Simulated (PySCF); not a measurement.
A species of formula C8H11N has this rotational fingerprint, computed with PBE0/pcSseg-1 in PySCF (dipole) on a GFN2-xTB geometry, gas phase:

```
Rotational constants : A = 3297, B = 1539, C = 1366 MHz
Dipole components    : |μa| = 0.43 D, |μb| = 1.22 D, |μc| = 0.13 D
Inertial defect      : -111.58 u·Å²
κ                    : -0.82
```

Question: Which structure is it? (One computed conformer of each.)
A. `[CH3:1][CH2:2][CH2:3][c:4]1[cH:5][cH:6][n:7][cH:8][cH:9]1` with C1–C2–C3–C4 180°, C2–C3–C4–C5 89°
B. `[CH2:1]=[N:2][C@@:3]12[CH:4]=[CH:5][C@@H:6]([CH2:7][CH2:8]1)[CH2:9]2` with C1–N2–C3–C4 32°
C. `[CH3:1][CH2:2][c:3]1[cH:4][cH:5][cH:6][cH:7][c:8]1[NH2:9]` with C1–C2–C3–C4 -94°
D. `c1cccc(N(C)C)c1`
E. `[CH3:1][c:2]1[cH:3][cH:4][c:5]([CH2:6][NH2:7])[cH:8][cH:9]1` with C4–C5–C6–N7 -88°, C5–C6–N7–H -59° and 59°

Answer: B. It is C=N[C@@]12C=C[C@@H](CC1)C2, an asymmetric top, point group C1. The candidates at the same level (rigid rotor, commonest isotopes):

| SMILES | A (MHz) | B (MHz) | C (MHz) | μa (D) | μb (D) | μc (D) | Δ (u·Å²) | point group | rotor |
| --- | --- | --- | --- | --- | --- | --- | --- | --- | --- |
| CN(C)c1ccccc1 | 3550 | 1238 | 931.0 | 2.05 | 0.00 | 0.28 | -7.61 | Cs | asymmetric top |
| Cc1ccc(CN)cc1 | 4423 | 957.1 | 847.8 | 1.63 | 0.00 | 0.37 | -46.17 | Cs | near-prolate asymmetric top |
| C=N[C@@]12C=C[C@@H](CC1)C2 | 3297 | 1539 | 1366 | 0.43 | 1.22 | 0.13 | -111.58 | C1 | asymmetric top |
| CCCc1ccncc1 | 4570 | 871.5 | 785.9 | 2.80 | 0.00 | 0.45 | -47.41 | Cs | near-prolate asymmetric top |
| CCc1ccccc1N | 2627 | 1452 | 1013 | 1.21 | 1.04 | 0.84 | -41.38 | C1 | asymmetric top |

`Cc1ccc(CN)cc1` has C 38 % too low; `CN(C)c1ccccc1` has C 32 % too low; `CCc1ccccc1N` has C 26 % too low; `CCCc1ccncc1` has B 43 % too low. No structure here is proved a minimum.

Cost: 5 timed runs behind this (PBE0/pcSseg-1 NMR shielding; inputs of 20 atoms) took 34 to 55 s of wall time each (median 38 s), on one thread (processor not recorded).
